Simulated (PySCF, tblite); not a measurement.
Structures optimised with GFN2-xTB, isolated species. One conformer each, none proved a minimum here. Atom numbers follow the mapped SMILES.

**Question.** Order the C–Si distances, shortest first.
A. C6–Si7 in `[CH3:1][S:2][C:3]1=[CH:4][CH:5]=[CH:6][Si@H:7]1[Cl:8]` with C1–S2–C3–C4 -1°
B. C2–Si3 in `[F:1][C@@H:2]([SiH3:3])[Si@H:4]([Cl:5])[CH2:6][C:7]([F:8])([F:9])[F:10]` with F1–C2–Si4–Cl5 -66°, C2–Si4–C6–C7 -162°
C. C6–Si7 in `[CH3:1][CH2:2][C@@H:3]1[CH2:4][CH2:5][C@@H:6]([SiH3:7])[CH2:8]1` with C1–C2–C3–C4 -177°, C2–C3–C4–C5 -123°, C3–C4–C5–C6 -25°, C4–C5–C6–Si7 -81°, C5–C6–C8–C3 -40°

**Answer.** A (1.880 Å), C (1.905 Å), B (1.928 Å).

- 1.880 Å: drawn single, alkene CH carbon to chlorine-bound silicon, in a 5-membered ring
- 1.905 Å: drawn single, sp3 carbon bound to silicon to SiH3 silicon
- 1.928 Å: drawn single, sp3 C–F carbon to SiH3 silicon

**Question.** Rank these C–C bonds from shortest to longest.
A. C6–C8 in `[CH3:1][CH2:2][C@@H:3]1[CH2:4][CH2:5][C@@H:6]([SiH3:7])[CH2:8]1` with C1–C2–C3–C4 -177°, C2–C3–C4–C5 -123°, C3–C4–C5–C6 -25°, C4–C5–C6–Si7 -81°, C5–C6–C8–C3 -40°
B. C2–C3 in `[F:1][c:2]1[cH:3][cH:4][c:5]([C:6]([F:7])([F:8])[F:9])[pH:10]1`
C. C4–C5 in `[CH3:1][S:2][C:3]1=[CH:4][CH:5]=[CH:6][Si@H:7]1[Cl:8]` with C1–S2–C3–C4 -1°
D. C3–C4 in `[CH3:1][N:2]1[CH:3]=[CH:4][N:5]([CH3:6])[P:7]1(=[NH:8])[PH2:9]` with N5–P7–P9–H 81° and 174°, C1–N2–C3–C4 177°, C3–C4–N5–C6 -176°, C4–N5–P7–N8 140°, C1–N2–P7–N5 -179°
E. C6–C7 in `[F:1][C@@H:2]([SiH3:3])[Si@H:4]([Cl:5])[CH2:6][C:7]([F:8])([F:9])[F:10]` with F1–C2–Si4–Cl5 -66°, C2–Si4–C6–C7 -162°

**Answer.** D (1.334 Å), B (1.348 Å), C (1.449 Å), E (1.497 Å), A (1.529 Å).

- 1.334 Å: drawn double, both ends vinylic carbon bearing nitrogen, in a 5-membered ring
- 1.348 Å: drawn aromatic, unsaturated ring carbon to unsaturated ring CH carbon, in a 5-membered ring
- 1.449 Å: drawn single, both ends alkene CH carbon, in a 5-membered ring
- 1.497 Å: drawn single, sp3 carbon bound to silicon to CF3 carbon
- 1.529 Å: drawn single, sp3 carbon bound to silicon to ring CH2 carbon, in a 5-membered ring

**Question.** Order these C–C–C angles, narrowest first.
A. C4–C5–C6 in `[F:1][c:2]1[cH:3][cH:4][c:5]([C:6]([F:7])([F:8])[F:9])[pH:10]1`
B. C1–C2–C3 in `[CH3:1][C:2]#[C:3][P:4]1[CH:5]=[CH:6]1`
C. C4–C5–C6 in `[CH3:1][S:2][C:3]1=[CH:4][CH:5]=[CH:6][Si@H:7]1[Cl:8]` with C1–S2–C3–C4 -1°
D. C2–C3–C8 in `[CH3:1][CH2:2][C@@H:3]1[CH2:4][CH2:5][C@@H:6]([SiH3:7])[CH2:8]1` with C1–C2–C3–C4 -177°, C2–C3–C4–C5 -123°, C3–C4–C5–C6 -25°, C4–C5–C6–Si7 -81°, C5–C6–C8–C3 -40°

**Answer.** D (113.1°), C (117.4°), A (125.5°), B (177.6°).

These are computed values.
